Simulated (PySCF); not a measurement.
## Dipole response of Po²⁺ (polonium, charge +2)

[Xe] 4f14 5d10 6s2 6p2, high-spin 3P determinant. Computed with PySCF 2.14 in aug-cc-pVQZ-PP with ECP60MDF (7s7p5d3f2g, 92 functions), with scalar relativity through the core potential. Coupled (time-dependent) response in atomic units; α is the mean over directions.

```tsv
method	mean α (bohr³)	α xx, yy, zz	C₆ (like pair)	S(−4)
UHF	16.75	15.75, 17.25, 17.25	130.6	57.21
PBE	16.50	15.09, 17.21, 17.21	127.7	58.12
PBE0	16.41	15.14, 17.04, 17.04	127.1	56.24
```

S(−4) is the Cauchy moment in α(ω) = α(0) + S(−4) ω² + …

Spin-orbit coupling is absent.

α(iu) at PBE:

```json
{"u (hartree)": "0", "α(iu) (bohr³)": "16.50"}
{"u (hartree)": "0.0500", "α(iu) (bohr³)": "16.36"}
{"u (hartree)": "0.100", "α(iu) (bohr³)": "15.95"}
{"u (hartree)": "0.200", "α(iu) (bohr³)": "14.53"}
{"u (hartree)": "0.300", "α(iu) (bohr³)": "12.74"}
{"u (hartree)": "0.500", "α(iu) (bohr³)": "9.439"}
{"u (hartree)": "0.750", "α(iu) (bohr³)": "6.639"}
{"u (hartree)": "1.00", "α(iu) (bohr³)": "4.944"}
{"u (hartree)": "1.50", "α(iu) (bohr³)": "3.137"}
{"u (hartree)": "2.00", "α(iu) (bohr³)": "2.214"}
{"u (hartree)": "3.00", "α(iu) (bohr³)": "1.288"}
{"u (hartree)": "5.00", "α(iu) (bohr³)": "0.5844"}
```

A single London oscillator, α(iu) = α/(1 + u²/ω²), gives C₆ = (3/4) ω α². Matching the computed C₆ needs ω = 4 × 127.7 / (3 × 16.50²) = 0.625 hartree.

For an ion, C₆ is the dispersion term alone; charge-induced terms of lower order in 1/R come first.

The components differ because the open shell of this determinant is not spherical; for a pure term their mean is the scalar polarisability.

Energies and moments cover only the electrons outside the core potential. Spin-orbit coupling is strong in this species (close to jj coupling), so the high-spin LS determinant is a model state, not a physical level.
